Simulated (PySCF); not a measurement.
A mixed set of molecules.

All values: PBE0/def2-SVPD (PySCF) at GFN2-xTB geometries, gas phase, one conformer each. Core orbitals are frozen in the response; Δα² is half the sum of the squared differences of the principal polarisabilities.

(1) Rank by polarisability anisotropy Δα, lowest first.
A. `[SiH3:1][S:2][c:3]1[cH:4][cH:5][cH:6][cH:7][n:8]1` with Si1–S2–C3–C4 180°
B. `[CH2:1]=[CH:2][C:3](=[S:4])[CH2:5][SiH2:6][C:7]#[N:8]` with C1–C2–C3–S4 -177°, C2–C3–C5–Si6 -89°, C3–C5–Si6–C7 63°
C. `[CH2:1]=[CH:2][C:3]1([O:4][CH3:5])[CH2:6][CH2:7][CH2:8]1` with C1–C2–C3–O4 27°, C2–C3–O4–C5 68°, C2–C3–C6–C7 -101°, C3–C6–C7–C8 -13°, C6–C7–C8–C3 13°, C2–C3–C8–C7 100°
D. `[CH3:1][C:2](=[O:3])[C:4]([CH3:5])=[C:6]([CH3:7])[CH3:8]` with C1–C2–C4–C5 25°
E. 2,3-difluoropyrazine (`FC1=NC=CN=C1F`)

(2) Rank by HOMO energy, highest first.
A. `CC(=O)C(C)=C(C)C`
B. `C=CC(=S)C[SiH2]C#N`
C. `Fc1nccnc1F`
D. `C=CC1(OC)CCC1`

## Answers

(1) C (3.22 Å³), E (5.49 Å³), D (6.22 Å³), B (7.97 Å³), A (10.17 Å³).

(2) B (-6.64 eV), A (-6.88 eV), D (-7.30 eV), C (-8.22 eV).

All values together:

```csv
SMILES,formula,μ (D),HOMO (eV),LUMO (eV),α (Å³),Δα (Å³),electrons,α per electron (Å³)
Fc1nccnc1F,C4H2F2N2,2.58,-8.22,-2.07,8.67,5.49,58,0.149
C=CC(=S)C[SiH2]C#N,C5H7NSSi,2.90,-6.64,-2.90,16.72,7.97,74,0.226
[SiH3]Sc1ccccn1,C5H7NSSi,3.93,-6.67,-1.38,16.63,10.17,74,0.225
CC(=O)C(C)=C(C)C,C7H12O,3.12,-6.88,-1.14,13.30,6.22,62,0.215
C=CC1(OC)CCC1,C7H12O,1.12,-7.30,0.02,12.65,3.22,62,0.204
```

Conformers: `[CH2:1]=[CH:2][C:3](=[S:4])[CH2:5][SiH2:6][C:7]#[N:8]` with C1–C2–C3–S4 -177°, C2–C3–C5–Si6 -89°, C3–C5–Si6–C7 63°; `[SiH3:1][S:2][c:3]1[cH:4][cH:5][cH:6][cH:7][n:8]1` with Si1–S2–C3–C4 180°; `[CH3:1][C:2](=[O:3])[C:4]([CH3:5])=[C:6]([CH3:7])[CH3:8]` with C1–C2–C4–C5 25°; `[CH2:1]=[CH:2][C:3]1([O:4][CH3:5])[CH2:6][CH2:7][CH2:8]1` with C1–C2–C3–O4 27°, C2–C3–O4–C5 68°, C2–C3–C6–C7 -101°, C3–C6–C7–C8 -13°, C6–C7–C8–C3 13°, C2–C3–C8–C7 100°.

Time and hardware: 5 timed runs behind this (TDDFT PBE0/def2-SVPD; inputs of 10 to 20 atoms) took 21 s to 1.9 min of wall time each (median 60 s), on one thread of various AMD EPYC and Arm Neoverse processors (where recorded). Some hosts were shared with other jobs.
